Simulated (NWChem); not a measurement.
```
       SMILES  formula       geometry optimised at
-  ----------  -------  --------------------------
A  O[SiH](O)F  SiH3O2F         PBE-D3(BJ)/def2-SVP
B  O[SiH](S)S  SiH4S2O               PBE0/def2-SVP
C      O[Se]N   NH3SeO  B3LYP/6-31G* (spherical d)
D      [TeH]N    NH3Te               PBE0/def2-SVP
```

Task: Rank by vertical ionisation energy (ΔSCF), lowest first, as NWChem gives it at LRC-wPBEh/def2-SVP; def2 core potentials past Kr. Flexible species stand in one conformer each, which need not be the lowest.

Result: D (8.62 eV), C (9.04 eV), B (9.89 eV), A (12.10 eV)
